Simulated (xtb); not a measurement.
NTi, doublet, geometry from GFN2-xTB (such geometries of metal compounds can be far from the true shape).

Here is a job for xtb.
```
$ xtb mol.xyz --gfn 2 --uhf 1 --etemp 1000 --json

# file mol.xyz
2

Ti    -0.00000000    -0.00000000    -0.41370624
N      0.00000000     0.00000000     1.30021962
```

Problem. What dipole moment does GFN2-xTB run with xtb give?

Solution. 8.78 D

Problem. Give the partial charges in atom order at the level GFN2-xTB.

Solution. Ti1 0.51, N2 -0.51

Problem. What is the computed total energy (a free energy at this electronic temperature) (GFN2-xTB)?

Solution. -4.2818 Eh
